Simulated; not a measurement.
Gas-phase electronic energies from the program, PBE0-D4/def2-TZVP geometries. CCSD(T)/CBS adds triple-zeta CCSD(T) − MP2 to the extrapolated MP2 energy (def2 sets, frozen cores). Elements past krypton have def2 core potentials. For Sn outer-core shells are correlated without core-valence functions, which leaves a few kJ/mol of doubt a bond.

Reaction (redistribution): `CBC` + `C#[C][SnH3]` → `C#CB(C)C` + `[SnH4]`

```
      species  CCSD/CBS(def2) energy (Eh)
        `CBC`                  -105.09543
`C#[C][SnH3]`                  -292.41732
   `C#CB(C)C`                  -181.14391
     `[SnH4]`                  -216.38310
```

Q: Work out ΔE.

A: ΔE = (-181.14391) + (-216.38310) − (-105.09543) − (-292.41732) = -0.01426 Eh = -8.9 kcal/mol. CCSD(T)/CBS gives -9.1 kcal/mol.

Largest T1 diagnostic among the species: 0.014.

At CCSD(T), def2-SVP lies −2.8 kcal/mol from the extrapolated value and def2-TZVPP −0.1 kcal/mol. Leaving LDA and LC-ωPBE aside and taking each functional with its dispersion term where it has one, the values, not all of them listed here, spread over 3.9 kcal/mol, from B97M-V to ωB97X-V. LDA lies −2.7 kcal/mol from PBE without D4. From BLYP to BHLYP (50 % exact exchange), in def2-TZVPP and without D4, ΔE moves by +1.0 kcal/mol.

Wall-clock times of runs on species here (5 to 12 atoms): LC-wPBE/def2-TZVPP single point (2 runs), 0.85 to 1.5 s each on 2 threads; PBE0-D4/def2-TZVP vibrational analysis (4 runs), 22 s to 3.7 min each on 2 to 4 threads. The processor was AMD EPYC 7R13 (where recorded). Some hosts were shared, so the times are rough. The program was a development build.
